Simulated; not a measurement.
## What each rung costs, and what it gives

Saddle point of C2H9ClSi, singlet (CH₅ClSi ([CH3][SiH2][Cl]) + CH₄ → C₂H₈Si (C[SiH2]C) + HCl; bonds formed: Si1–C7, Cl2–H6; bonds broken: Si1–Cl2, H6–C7), PBE0-D4/def2-TZVP structure:

```json
{"atom": "Si1", "x (Å)": "-0.4274", "y (Å)": "-0.2210", "z (Å)": "0.7418"}
{"atom": "Cl2", "x (Å)": "0.4327", "y (Å)": "-2.6194", "z (Å)": "1.2288"}
{"atom": "H3", "x (Å)": "-1.6914", "y (Å)": "-0.9647", "z (Å)": "0.6131"}
{"atom": "H4", "x (Å)": "0.2423", "y (Å)": "0.0293", "z (Å)": "2.0299"}
{"atom": "C5", "x (Å)": "-0.8148", "y (Å)": "1.4934", "z (Å)": "0.0720"}
{"atom": "H6", "x (Å)": "0.7239", "y (Å)": "-1.3801", "z (Å)": "-0.0283"}
{"atom": "C7", "x (Å)": "0.9462", "y (Å)": "-0.5490", "z (Å)": "-0.9101"}
{"atom": "H8", "x (Å)": "-1.2704", "y (Å)": "1.4834", "z (Å)": "-0.9208"}
{"atom": "H9", "x (Å)": "-1.5492", "y (Å)": "1.9234", "z (Å)": "0.7642"}
{"atom": "H10", "x (Å)": "0.0490", "y (Å)": "2.1620", "z (Å)": "0.0576"}
{"atom": "H11", "x (Å)": "0.1921", "y (Å)": "-0.3663", "z (Å)": "-1.6726"}
{"atom": "H12", "x (Å)": "1.5428", "y (Å)": "0.3333", "z (Å)": "-0.6879"}
{"atom": "H13", "x (Å)": "1.6240", "y (Å)": "-1.3241", "z (Å)": "-1.2877"}
```

Barriers are electronic and count from the start structure reached by relaxing down the imaginary mode.

Program: an electronic-structure code. Basis: as named in each row. Cores are frozen in the correlated methods. B3LYP uses VWN-RPA correlation. Extrapolation: Hartree–Fock as exp(−7.88 √X), correlation as X^−2.97.

Times are rough, for one single point on 8 threads of a shared host (Intel Xeon 6975P-C).

The estimate by CCSD(T) at an estimated basis limit (MP2 extrapolated from triple and quadruple zeta, plus CCSD(T) − MP2 in triple zeta) is 67.55 kcal/mol.

```json
{"method": "HF", "basis": "STO-3G", "time (s)": "under 1", "barrier (kcal/mol)": "120.44", "method less estimate": "52.89"}
{"method": "PBE-D4", "basis": "STO-3G", "time (s)": "under 1", "barrier (kcal/mol)": "84.67", "method less estimate": "17.12"}
{"method": "SPW92", "basis": "def2-SVP", "time (s)": "under 1", "barrier (kcal/mol)": "53.29", "method less estimate": "-14.26"}
{"method": "B3LYP-D4", "basis": "6-31G", "time (s)": "under 1", "barrier (kcal/mol)": "65.20", "method less estimate": "-2.35"}
{"method": "PBE-D4", "basis": "def2-SVP", "time (s)": "under 1", "barrier (kcal/mol)": "61.04", "method less estimate": "-6.51"}
{"method": "PBE0-D4", "basis": "def2-SVP", "time (s)": "under 1", "barrier (kcal/mol)": "65.06", "method less estimate": "-2.49"}
{"method": "SPW92", "basis": "def2-TZVPP", "time (s)": "under 1", "barrier (kcal/mol)": "51.20", "method less estimate": "-16.35"}
{"method": "PBE-D4", "basis": "def2-TZVPP", "time (s)": "under 1", "barrier (kcal/mol)": "59.43", "method less estimate": "-8.12"}
{"method": "BLYP-D4", "basis": "def2-TZVPP", "time (s)": "under 1", "barrier (kcal/mol)": "64.21", "method less estimate": "-3.34"}
{"method": "wB97M-V", "basis": "def2-SVP", "time (s)": "1", "barrier (kcal/mol)": "68.35", "method less estimate": "0.80"}
{"method": "PBE0-D4", "basis": "def2-TZVPP", "time (s)": "1", "barrier (kcal/mol)": "63.22", "method less estimate": "-4.33"}
{"method": "B3LYP-D4", "basis": "def2-TZVPP", "time (s)": "1", "barrier (kcal/mol)": "67.06", "method less estimate": "-0.49"}
{"method": "BHLYP-D4", "basis": "def2-TZVPP", "time (s)": "1", "barrier (kcal/mol)": "71.62", "method less estimate": "4.07"}
{"method": "CCSD(T)", "basis": "def2-SVP", "time (s)": "1", "barrier (kcal/mol)": "76.76", "method less estimate": "9.21"}
{"method": "r2SCAN-D4", "basis": "def2-TZVPP", "time (s)": "2", "barrier (kcal/mol)": "63.04", "method less estimate": "-4.51"}
{"method": "CAM-B3LYP-D4", "basis": "def2-TZVPP", "time (s)": "2", "barrier (kcal/mol)": "68.60", "method less estimate": "1.05"}
{"method": "r2SCAN0-D4", "basis": "def2-TZVPP", "time (s)": "2", "barrier (kcal/mol)": "65.38", "method less estimate": "-2.17"}
{"method": "B2PLYP", "basis": "def2-TZVPP", "time (s)": "2", "barrier (kcal/mol)": "69.33", "method less estimate": "1.78"}
{"method": "PBE-QIDH", "basis": "def2-TZVPP", "time (s)": "2", "barrier (kcal/mol)": "66.68", "method less estimate": "-0.87"}
{"method": "B97M-V", "basis": "def2-TZVPP", "time (s)": "3", "barrier (kcal/mol)": "68.22", "method less estimate": "0.67"}
{"method": "RPA on PBE", "basis": "def2-TZVPP", "time (s)": "3", "barrier (kcal/mol)": "69.57", "method less estimate": "2.02"}
{"method": "wB97X-V", "basis": "def2-TZVPP", "time (s)": "3", "barrier (kcal/mol)": "68.11", "method less estimate": "0.56"}
{"method": "wB97M-V", "basis": "def2-TZVPP", "time (s)": "3", "barrier (kcal/mol)": "66.47", "method less estimate": "-1.08"}
{"method": "MP2", "basis": "def2-QZVPP", "time (s)": "11", "barrier (kcal/mol)": "66.78", "method less estimate": "-0.77"}
{"method": "CCSD(T)", "basis": "def2-TZVPP", "time (s)": "29", "barrier (kcal/mol)": "69.07", "method less estimate": "1.52"}
```

All methods are single points on the PBE0-D4 structures.

T1 diagnostic: at most 0.011.

Labels in which every atom is bracketed show which atoms are joined, not bond orders.
